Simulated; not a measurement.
Neutral neptunium, configuration [Rn] 5f3.5 6d0.5 7s2 7p1 (fractional occupations, a model configuration).

Method: Dirac Kohn-Sham, PBEsol, spin-unpolarised, spherical densities, point nucleus; open shells fill j = l - 1/2 first; computed with a radial shooting solver on a logarithmic mesh with Libxc functionals.

Energy parts (eV):
part                       energy
total                  -785656.77
kinetic                 970121.67
electron-nucleus      -2034793.55
Hartree                 292106.01
exchange-correlation    -13090.90

Orbitals (lengths in bohr, moments of r in powers of bohr):
| orbital | occ. | eigenvalue (eV) | <r^4> | <r^2> | <r> | small-component weight |
|---|---|---|---|---|---|---|
| 1s1/2 | 2 | -118904.8 | 1.845e-07 | 0.0002535 | 0.01342 | 1.31e-01 |
| 2s1/2 | 2 | -22301.15 | 0.00002491 | 0.003730 | 0.05556 | 3.09e-02 |
| 2p1/2 | 2 | -21506.87 | 0.00001422 | 0.002566 | 0.04494 | 3.10e-02 |
| 2p3/2 | 4 | -17466.83 | 0.00002736 | 0.003730 | 0.05531 | 2.61e-02 |
| 3s1/2 | 2 | -5652.761 | 0.0008862 | 0.02414 | 0.1448 | 1.06e-02 |
| 3p1/2 | 2 | -5292.871 | 0.0007510 | 0.02168 | 0.1359 | 1.06e-02 |
| 3p3/2 | 4 | -4359.338 | 0.001209 | 0.02779 | 0.1546 | 9.12e-03 |
| 3d3/2 | 4 | -3793.922 | 0.0007631 | 0.02082 | 0.1332 | 9.02e-03 |
| 3d5/2 | 6 | -3605.739 | 0.0008740 | 0.02244 | 0.1387 | 8.66e-03 |
| 4s1/2 | 2 | -1453.041 | 0.01790 | 0.1117 | 0.3144 | 3.87e-03 |
| 4p1/2 | 2 | -1290.668 | 0.01820 | 0.1114 | 0.3126 | 3.77e-03 |
| 4p3/2 | 4 | -1045.838 | 0.02805 | 0.1387 | 0.3495 | 3.21e-03 |
| 4d3/2 | 4 | -788.6059 | 0.02925 | 0.1377 | 0.3457 | 3.00e-03 |
| 4d5/2 | 6 | -743.7575 | 0.03294 | 0.1464 | 0.3567 | 2.86e-03 |
| 4f5/2 | 6 | -405.4438 | 0.03450 | 0.1392 | 0.3449 | 2.52e-03 |
| 4f7/2 | 8 | -393.6451 | 0.03655 | 0.1434 | 0.3503 | 2.47e-03 |
| 5s1/2 | 2 | -328.3497 | 0.3189 | 0.4770 | 0.6531 | 1.26e-03 |
| 5p1/2 | 2 | -264.8267 | 0.3819 | 0.5174 | 0.6787 | 1.16e-03 |
| 5p3/2 | 4 | -205.9470 | 0.5938 | 0.6448 | 0.7579 | 9.68e-04 |
| 5d3/2 | 4 | -113.2007 | 0.9956 | 0.8125 | 0.8459 | 7.74e-04 |
| 5d5/2 | 6 | -104.4357 | 1.135 | 0.8669 | 0.8737 | 7.31e-04 |
| 6s1/2 | 2 | -53.1096 | 7.463 | 2.284 | 1.430 | 3.12e-04 |
| 6p1/2 | 2 | -34.4386 | 12.00 | 2.850 | 1.593 | 2.51e-04 |
| 6p3/2 | 4 | -24.5110 | 21.08 | 3.750 | 1.826 | 1.92e-04 |
| 5f5/2 | 3.5 | -8.1236 | 10.84 | 2.219 | 1.344 | 3.40e-04 |
| 5f7/2 | 0 | -7.1136 | 12.58 | 2.362 | 1.383 | 3.24e-04 |
| 7s1/2 | 2 | -5.5207 | 390.0 | 16.04 | 3.775 | 4.34e-05 |
| 6d3/2 | 0.5 | -4.4304 | 160.3 | 9.361 | 2.821 | 7.97e-05 |
| 6d5/2 | 0 | -3.7785 | 206.0 | 10.55 | 2.991 | 7.07e-05 |
| 7p1/2 | 1 | -2.3889 | 1131 | 26.50 | 4.824 | 2.52e-05 |
| 7p3/2 | 0 | -1.5901 | 2163 | 36.38 | 5.643 | 1.85e-05 |

The highest occupied level is 7p1/2 at -2.389 eV. The configuration is held as typed, so some empty levels lie below it. The density falls to 0.001 e/bohr^3 at r = 5.55 bohr.

The calculation behind this took 0.32 s on one thread (processor not recorded).
